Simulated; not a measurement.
C2H8BNS can be A, `CBSCN`, or B, `CSB(C)N`.

Calculated with an electronic-structure code (gas phase, PBE0-D4/def2-TZVP geometries, no zero-point term in ΔE). CCSD(T)/CBS adds triple-zeta CCSD(T) − MP2 to the extrapolated MP2 energy (def2 sets, frozen cores). DFT in def2-TZVPP. B3LYP here is the variant with VWN-RPA as its local correlation; programs differ in this. Each species was taken in one conformer, which may not be the lowest.

A:

```xyz
13

C     2.017    1.307   -0.686
B     0.946    0.312   -0.143
S    -0.456   -0.151   -1.118
C    -1.394   -1.283    0.013
N    -2.094   -0.677    1.097
H     1.829    1.678   -1.695
H     3.005    0.832   -0.670
H     2.098    2.167   -0.010
H     1.043   -0.166    0.956
H    -0.675   -2.007    0.394
H    -2.096   -1.805   -0.639
H    -2.768    0.005    0.773
H    -1.456   -0.210    1.728
```

B:

```xyz
13

C    -0.3541   -0.7554    1.9662
S    -1.1554   -1.0903    0.3831
B    -0.2479   -0.0339   -0.7927
C     0.9409    0.8949   -0.3494
N    -0.6644   -0.0894   -2.1283
H     0.6999   -1.0303    1.9434
H    -0.8595   -1.3680    2.7121
H    -0.4543    0.2923    2.2476
H     0.6217    1.6183    0.4069
H     1.3639    1.4565   -1.1866
H     1.7513    0.3160    0.1037
H    -0.2243    0.4566   -2.8476
H    -1.4178   -0.6673   -2.4586
```

(1) Which isomer does CCSD(T)/CBS put lower? Give the gap. (Best estimate.)

(2) Give E(B) − E(A) in kcal/mol with r2SCAN-D4, B3LYP, HF/def2-TZVPP, MP2/def2-TZVPP, B3LYP-D4, ωB97M-V, CCSD/def2-TZVPP. (An estimate is asked.)

Largest T1 diagnostic: 0.013.

## Answers

(1) Computed: B, by 39.7 kcal/mol.

(2) The calculation gave: r2SCAN-D4 -39.1, B3LYP -38.6, HF/def2-TZVPP -39.9, MP2/def2-TZVPP -40.5, B3LYP-D4 -39.2, ωB97M-V -40.0, CCSD/def2-TZVPP -39.7. None reverses the order clearly.

From PBE to PBE0 (25 % exact exchange), in def2-TZVPP and without D4, E(B) − E(A) moves by −1.5 kcal/mol.

Wall times of runs on species here (13 atoms): PBE0-D4/def2-TZVPP single point (2 runs), 2.5 to 2.9 s each; B3LYP-D4/def2-TZVPP single point (2 runs), 4.1 to 4.5 s each; r2SCAN-D4/def2-TZVPP single point (2 runs), 4.1 to 4.7 s each; wB97M-V/def2-TZVPP single point (2 runs), 9.5 to 11 s each; PBE0-D4/def2-TZVP relaxation (2 runs), 23 to 41 s each; CCSD(T)/def2-TZVPP single point (2 runs), 2.8 min each. They ran on 4 threads of Arm Neoverse V2. The hosts were shared, and the program was a development build.
